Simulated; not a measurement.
The gradient vanishes at this geometry of [Ge(OH)4]+.

```xyz
9

O     -0.3699     1.8487    -0.6860
Ge     0.6124     0.3490     0.0627
O     -0.9317     0.5082     1.0200
O      0.1867    -0.9660    -1.1537
O      1.1497    -1.3405     0.8144
H     -1.0975     1.5843    -1.2866
H     -0.9965     1.2475     1.6510
H     -0.5536    -1.5478    -0.8952
H      2.0005    -1.6835     0.4733
```
Charge +1, spin multiplicity 4.

### Question
A frequency calculation with r2SCAN/def2-TZVP, unrestricted as run follows. What does it show?

### Answer
Minimum. Modes (cm⁻¹): 135, 141, 197, 291, 307, 363, 382, 393, 415, 545, 562, 605, 636, 755, 792, 813, 830, 3637, 3654, 3678, 3710. At this level the state lies 78.0 kcal/mol above the end found at multiplicity 2. At this point <S²> = 3.77.
